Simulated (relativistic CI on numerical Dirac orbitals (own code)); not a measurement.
Radial parameters of Sg XCIX

Calculated at this level of theory: Dirac-Coulomb-Breit CI, orbitals from a KLI potential per configuration, model QED, unscaled Slater integrals (own radial code, finite nucleus).

Slater integrals F^k, G^k are unscaled and averaged over j, outside the closed core 1s2; ζ comes from projecting the Hamiltonian with its Breit term on Σ l·s of the shell.

- 2s2 2p4: F^2(2p,2p) = 2.1191e+06, ζ(2p) = 4.4156e+07 cm⁻¹; <r>(2p) = 0.04226, <r^2>(2p) = 0.002239 (bohr units).
- 2s 2p5: G^1(2s,2p) = 2.4361e+06, ζ(2p) = 4.415e+07 cm⁻¹; <r>(2s) = 0.04386, <r^2>(2s) = 0.002351, <r>(2p) = 0.04228, <r^2>(2p) = 0.002242 (bohr units).
- 2s2 2p3 3s: F^2(2p,2p) = 2.1273e+06, ζ(2p) = 4.4506e+07, G^1(2p,3s) = 257840 cm⁻¹; <r>(2p) = 0.0421, <r^2>(2p) = 0.002223, <r>(3s) = 0.1078, <r^2>(3s) = 0.01344 (bohr units).

Averages of the first 10 configurations, taken without configuration mixing, which lowers the lowest level and can move excited configurations by several eV; other configurations of the list can lie among them:

```tsv
Configuration	Parity	States	Average energy above the lowest level (eV)
2s2 2p4	even	15	5480.6
2s 2p5	odd	12	11709.8
2p6	even	1	18043.5
2s2 2p3 3s	odd	40	25391.2
2s2 2p3 3p	even	120	27200.9
2s2 2p3 3d	odd	200	28476.2
2p5 3s	odd	12	37880.0
2p5 3p	even	36	39664.1
2s 2p4 3s	even	60	31583.1
2p5 3d	odd	60	40942.4
```

Time and hardware: the run behind this took 1.4 s on one thread (processor not recorded).
